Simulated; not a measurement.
Input:

Input:
```yaml
crystal:
  periodic: [false, false, false]
  atoms:
    - {symbol: B, position_ang: [0.66708160, -0.59224179, 0.53641715]}
    - {symbol: Cl, position_ang: [0.97092648, 0.35578601, -1.11165880]}
    - {symbol: Cl, position_ang: [-1.16712696, -0.18159724, 0.95388905]}
basis:
  gaussian:
    orbitals: def2-TZVPD
hamiltonian:
  xc: {name: PBE}
total_charge: -1
output: {forces: true}
```

Question: Which total energy does the run end on?

Answer: -944.91924 Eh (PBE/def2-TZVPD). The basis has 129 functions.
